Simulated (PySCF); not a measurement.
Species: C₃H₁₃GeNSi.
Numbering: `[CH3:1][CH2:2][CH2:3][N:4]([SiH3:5])[GeH3:6]`

Cartesian coordinates in Å at the PBE0-D3(BJ)/def2-SVP level; atoms count from 1:
```
atom  x, y, z in Å
C1     2.759   -0.094   -0.294
C2     1.303   -0.323   -0.661
C3     0.378   -0.310    0.553
N4    -1.028   -0.553    0.250
Si5   -1.618   -2.188    0.319
Ge6   -2.001    0.856   -0.439
H7     3.407   -0.107   -1.183
H8     3.126   -0.872    0.395
H9     2.899    0.879    0.205
H10    0.968    0.449   -1.375
H11    1.186   -1.287   -1.185
H12    0.482    0.660    1.076
H13    0.727   -1.069    1.278
H14   -3.100   -2.154    0.143
H15   -1.043   -3.088   -0.736
H16   -1.265   -2.798    1.641
H17   -3.492    0.525   -0.275
H18   -1.694    1.117   -1.931
H19   -1.602    2.106    0.372
```

The computed photoelectron lines, unassigned: C 1s: 290.45 (area 1), 290.63 (area 1), 291.36 (area 1) eV; N 1s: 403.70 eV; Si 1s: 1846.57 eV; Si 2p3/2: 106.69 eV.

Method used: delta-SCF UKS SCAN, pcX-2 on the ionised atom, pcseg-1 elsewhere, spin-free X2C in PySCF 2.14.0. Geometry: PBE0-D3(BJ)/def2-SVP, one conformer, isolated molecule.

Task: Assign the C 1s lines to atoms.

Result: 290.45 eV: C2 (chain CH2 carbon); 290.63 eV: C1 (methyl carbon); 291.36 eV: C3 (sp3 carbon bound to nitrogen). The listed C 1s values span 0.91 eV, from C2 (bonded to 2 C and 2 H) to C3 (bonded to N, C and 2 H). The widest gap between neighbouring values is 0.73 eV, between 290.63 and 291.36 eV. Summing the Pauling electronegativity differences to the bonded atoms, each weighted by its formal bond order, gives -0.70 for the lowest site and -0.21 for the highest; no listed site has a larger sum than the highest. The smallest sum, -1.05, belongs to C1, 0.18 eV above the lowest.

Bonded neighbours of each site: C1: C and 3 H; C2: 2 C and 2 H; C3: N, C and 2 H; N4: C, Ge and Si; Si5: N and 3 H.

Task: What is the longest wavelength that can ionise N 1s of N4 vertically?

Result: λ = hc/E = 12398.42 eV Å / 403.70 eV = 30.712 Å.

Spin–orbit coupling isn't in the SCF: each 2p doublet comes from a relaxed spin-free hole plus a matrix of the shell (mean-field spin–orbit coupling and the ground-state 2p splitting), with 2p3/2 averaged over its two sublevels. 2p1/2 minus 2p3/2 (ligand field included): Si 0.62 eV. No level of germanium is listed.

Run time: the PySCF run behind this (19 atoms in its input) needed 66 s on one thread of Arm Neoverse V1, with a peak memory of 0.83 GiB. The host was shared with other jobs.
